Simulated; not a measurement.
All-electron atom: Np I in [Rn] 5f3.5 6d1.5 7s2 (fractional occupations, a model configuration).

Calculated with a radial shooting solver on a logarithmic mesh with Libxc functionals: Dirac Kohn-Sham, PBE, spin-unpolarised, spherical densities, finite nucleus; open shells fill j = l - 1/2 first; Fermi nuclear charge, rms radius 5.7436 fm.

Energy parts (hartree):
total: -28860.0465
kinetic: 35497.5528
electron-nucleus: -74611.2904
Hartree: 10741.6661
exchange-correlation: -487.9750

Orbitals (lengths in bohr, moments of r in powers of bohr; <r^-3> diverges for s and p1/2; r(max) is where P^2 peaks):
orbital  occ.  eigenvalue (hartree)    r(max)  <r^-3>   <1/r>      <r>
1s1/2       2             -4363.488  0.007972       -   124.8  0.01344
2s1/2       2             -818.4268   0.04778       -   31.65  0.05562
2p1/2       2             -790.3478   0.03397       -   31.64  0.04494
2p3/2       4             -641.9332   0.04303   36750   23.08  0.05531
3s1/2       2             -207.4151    0.1349       -   11.51   0.1448
3p1/2       2             -194.4430    0.1247       -   11.42   0.1359
3p3/2       4             -160.1518    0.1427    9159   9.158   0.1546
3d3/2       4             -139.3608    0.1097    1632   9.062   0.1332
3d5/2       6             -132.4426    0.1144    1248   8.610   0.1387
4s1/2       2             -53.26552    0.3001       -   4.934   0.3146
4p1/2       2             -47.36205    0.2958       -   4.827   0.3126
4p3/2       4             -38.37304    0.3305    2430   4.049   0.3493
4d3/2       4             -28.90843    0.3181   407.0   3.870   0.3456
4d5/2       6             -27.25997    0.3280   302.8   3.712   0.3566
4f5/2       6             -14.81741    0.2784   75.21   3.449   0.3448
4f7/2       8             -14.38378    0.2827   70.29   3.389   0.3502
5s1/2       2             -11.96264    0.6220       -   2.196   0.6538
5p1/2       2              -9.64554    0.6391       -   2.086   0.6790
5p3/2       4              -7.48947    0.7109   580.8   1.797   0.7578
5d3/2       4              -4.07723    0.7661   80.86   1.576   0.8456
5d5/2       6              -3.75557    0.7895   59.31   1.517   0.8733
6s1/2       2              -1.85987     1.318       -  0.9307    1.435
6p1/2       2              -1.18034     1.434       -  0.8255    1.600
6p3/2       4              -0.82190     1.627   92.02  0.7025    1.840
5f5/2     3.5              -0.21502     1.005   6.731  0.9866    1.361
5f7/2       0              -0.17839     1.025   6.098  0.9590    1.405
7s1/2       2              -0.16206     3.383       -  0.3181    3.951
6d3/2     1.5              -0.10569     2.249   5.458  0.4326    3.016
6d5/2       0              -0.08511     2.376   3.644  0.4032    3.239

The highest occupied level is 6d3/2 at -2.876 eV. The configuration is held as typed, so some empty levels lie below it. The electron density at the nucleus is 6.755e+06 e/bohr^3.

Time and hardware: the run behind this took 0.2 s of wall time on one thread (processor not recorded).
